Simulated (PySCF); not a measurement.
Start geometry of trans-Mo(NH3)2(CO)4, `[NH3]->[Mo](<-[NH3])(<-[C-]#[O+])(<-[C-]#[O+])(<-[C-]#[O+])<-[C-]#[O+]` from GFN2-xTB (Å):
```
atom  x, y, z in Å
Mo1    0.0616   -0.0759    0.0084
N2    -0.0288   -0.0128    2.3451
H3    -0.5170    0.8405    2.6718
H4     1.0364   -0.0362    2.7053
H5    -0.5397   -0.8237    2.6631
N6    -0.0062    0.0142   -2.3668
H7     0.5240    0.8148   -2.7059
H8    -0.8988    0.0259   -2.7354
H9     0.4725   -0.8156   -2.6480
C10    1.9425   -0.0191    0.0232
O11    3.0669   -0.0309    0.0336
C12   -1.9333    0.0154    0.0213
O13   -3.1785    0.0492   -0.0315
C14   -0.0326    1.9591    0.0220
O15    0.0228    3.0612    0.0155
C16   -0.0121   -1.9075    0.0272
O17   -0.0083   -3.0593    0.0115
```

Problem. What comes out of this run: PySCF, PBE0-D3(BJ)/def2-SVP geometry optimisation, gas phase, def2 core potentials past Kr?

Solution. 
```
atom  x, y, z in Å
Mo1   -0.0018    0.0008    0.0049
N2    -0.0278   -0.0050    2.2955
H3    -0.4852    0.8223    2.6751
H4     0.9073   -0.0314    2.6982
H5    -0.5285   -0.8096    2.6691
N6     0.0244    0.0028   -2.2860
H7     0.5278    0.8054   -2.6604
H8    -0.9098    0.0313   -2.6908
H9     0.4799   -0.8264   -2.6635
C10    2.0185   -0.0111    0.0015
O11    3.1735   -0.0178    0.0017
C12   -2.0219    0.0145   -0.0142
O13   -3.1766    0.0221   -0.0446
C14    0.0104    2.0207    0.0158
O15    0.0168    3.1755    0.0277
C16   -0.0146   -2.0198    0.0106
O17   -0.0209   -3.1748    0.0196
```

The energy falls by 39.8 kcal/mol over 9 energy and gradient evaluations, the largest force component goes from 0.1563 to 2.6e-04 Eh/bohr, and the atoms move by 0.083 Å rms after alignment. The bond that changes most is Mo1–C16 (ends: molybdenum bonded to 4 C and 2 N; carbon bonded to Mo and O), which lengthens by 0.187 Å. Bonds longer at the end by more than 0.005 Å: 8 of 16; shorter: 6. Among the angles that change most is Mo1–N6–H9, from 103.7° to 112.0°. Rotational constants go from 855.9, 834.1, 633.3 to 823.9, 823.6, 597.1 MHz. The orientation of the end geometry is arbitrary; only internal coordinates are fixed.

The run used 201 basis functions and 79 SCF cycles in all. The run took 5.1 min wall on one thread, Intel Xeon Platinum 8259CL at 2.50 GHz (x86_64), no GPU, shared host, and the process peaked at 0.95 GiB of memory.

PBE0-D3(BJ)/def2-SVP frequencies: not computed here.
